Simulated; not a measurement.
Reactions of `[NH2][GeH]([OH])[CH2]Cl`.

Isolated molecules relaxed with PBE0-D4/def2-TZVP; ΔE leaves out vibrations. CCSD(T)/CBS is the MP2 limit (def2-TZVPP, def2-QZVPP) plus CCSD(T) − MP2 in def2-TZVPP, frozen cores. This one scheme is used for every species. DFT in def2-TZVPP. For Ge outer-core shells are correlated without core-valence functions, which leaves a few kJ/mol of doubt a bond. Scalar relativity is left out up to krypton. Each species was taken in one conformer, which may not be the lowest.

```
                                                                   reaction  HF/CBS(def2) (eV)  ωB97X-V (eV)  PBE-D4 (eV)  CCSD(T)/CBS(def2) (eV)
            `[NH2][GeH]([OH])[CH2]Cl` + H–F → `[NH2][GeH]([OH])[F]` + `CCl`              -1.33         -1.07        -0.96                   -0.92
`[NH2][GeH]([OH])[CH2]Cl` + `O[SiH2]S` → `O[SiH](S)CCl` + `[NH2][GeH2][OH]`               0.00         -0.03        -0.05                   -0.01
           `[NH2][GeH]([OH])[CH2]Cl` + H₂S → `[NH2][GeH]([OH])[SH]` + `CCl`              -0.76         -0.68        -0.73                   -0.65
            `[NH2][GeH]([OH])[CH2]Cl` + H–F → `[OH][GeH]([F])[CH2]Cl` + NH₃              -0.73         -0.63        -0.59                   -0.52
                `[NH2][GeH]([OH])[CH2]Cl` + H₂ → `[NH2][GeH2][CH2]Cl` + H₂O               0.19          0.28         0.23                    0.25
   `[NH2][GeH]([OH])[CH2]Cl` + `CC(F)F` → `CC(F)(F)CCl` + `[NH2][GeH2][OH]`               0.20          0.17         0.22                    0.22
          `[NH2][GeH]([OH])[CH2]Cl` + CH₄ → `[CH3][GeH]([NH2])[OH]` + `CCl`              -0.07         -0.01         0.01                    0.00
        `[NH2][GeH]([OH])[CH2]Cl` + `CF` → `[NH2][GeH]([OH])[CH2]F` + `CCl`               0.16          0.12         0.11                    0.17
           `[NH2][GeH]([OH])[CH2]Cl` + HCl → `[OH][GeH]([Cl])[CH2]Cl` + NH₃              -0.73         -0.68        -0.73                   -0.65
                        `[NH2][GeH]([OH])[CH2]Cl` → `CCl` + `[NH2][Ge][OH]`               0.14          0.34         0.12                    0.29
```

Largest T1 diagnostic: 0.014, for `[NH2][Ge][OH]`.

Wall-clock times of runs on species here (2 to 11 atoms): PBE-D4/def2-TZVPP single point (23 runs), 0.1 to 4.7 s each on 2 to 4 threads; CCSD(T)/def2-QZVPP single point (9 runs), 0.15 to 28 s each on 2 threads; MP2/def2-QZVPP single point (14 runs), 5.5 to 29 s each on 2 to 4 threads, plus one NVIDIA H100 GPU for one of the runs; CCSD(T)/def2-TZVPP single point (23 runs), 0.1 s to 5.6 min each on 2 to 4 threads, plus one NVIDIA H100 GPU for one of the runs. They ran on various AMD EPYC, Arm Neoverse and Intel Xeon processors (where recorded). Some hosts and some GPUs were shared, so the times are rough. The program was a development build.
